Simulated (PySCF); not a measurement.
¹⁷O chemical shifts

Calculated, not measured (PySCF 2.14.0 with density-fitted response routines): NMR shieldings at PBE0/pcSseg-1/GIAO, coordinates at the PBE0-D3(BJ)/def2-SVP level. Rapidly exchanging positions averaged, a single conformation, in vacuum, no relativistic terms.

Shieldings were converted by a linear fit to measured shifts: ¹⁷O: δ = 263.91 − 0.892σ (rms 13.5 ppm, 141 shifts, 14.3 ppm with the 1 outlier that the fit left out vs liquid water, solution or neat liquid). A few per cent of atoms miss by over 2 rms, more outside the fitted compound classes.

Task: Give the ¹⁷O shifts of `O=C(O)/C=C/F`, `C=C[C@@]1(F)COCCO1`, `C=C(C#CC)OC`, `F[C@@]1(C2CC2)COCO1`, `CO[C@@H]1C=COC[C@@H]1F`, `CCc1ccc(O)c(OC)c1`, `C#CC(=C)OCC`.

Result: 
```csv
compound,environment,δ (ppm)
[O:1]=[C:2]([OH:3])/[CH:4]=[CH:5]/[F:6],O1: carbonyl oxygen,317.0
[O:1]=[C:2]([OH:3])/[CH:4]=[CH:5]/[F:6],O3: acid hydroxyl oxygen,157.3
[CH2:1]=[CH:2][C@@:3]1([F:4])[CH2:5][O:6][CH2:7][CH2:8][O:9]1,O9: ether oxygen,37.1
[CH2:1]=[CH:2][C@@:3]1([F:4])[CH2:5][O:6][CH2:7][CH2:8][O:9]1,O6: ether oxygen,-9.2
C=C(C#CC)OC,ether oxygen,75.9
[F:1][C@@:2]1([CH:3]2[CH2:4][CH2:5]2)[CH2:6][O:7][CH2:8][O:9]1,O9: ether oxygen,101.1
[F:1][C@@:2]1([CH:3]2[CH2:4][CH2:5]2)[CH2:6][O:7][CH2:8][O:9]1,O7: ether oxygen,26.6
[CH3:1][O:2][C@@H:3]1[CH:4]=[CH:5][O:6][CH2:7][C@@H:8]1[F:9],O6: ether oxygen,79.8
[CH3:1][O:2][C@@H:3]1[CH:4]=[CH:5][O:6][CH2:7][C@@H:8]1[F:9],O2: ether oxygen,-1.8
[CH3:1][CH2:2][c:3]1[cH:4][cH:5][c:6]([OH:7])[c:8]([O:9][CH3:10])[cH:11]1,O7: phenol-type oxygen,52.5
[CH3:1][CH2:2][c:3]1[cH:4][cH:5][c:6]([OH:7])[c:8]([O:9][CH3:10])[cH:11]1,O9: ether oxygen,30.9
C#CC(=C)OCC,ether oxygen,99.4
```

In solution the two oxygens of a carboxylic acid give one averaged line by proton exchange, and hydrogen bonding shields acid and N–H amide carbonyl oxygens by tens of ppm; neither is in these numbers.

Cost: 7 timed runs behind this (PBE0/pcSseg-1 NMR shielding; inputs of 9 to 23 atoms) took 10 s to 1.7 min of wall time each (median 58 s), on one thread of various Arm Neoverse and Intel Xeon processors (where recorded). Some hosts were shared with other jobs, which can slow a run.
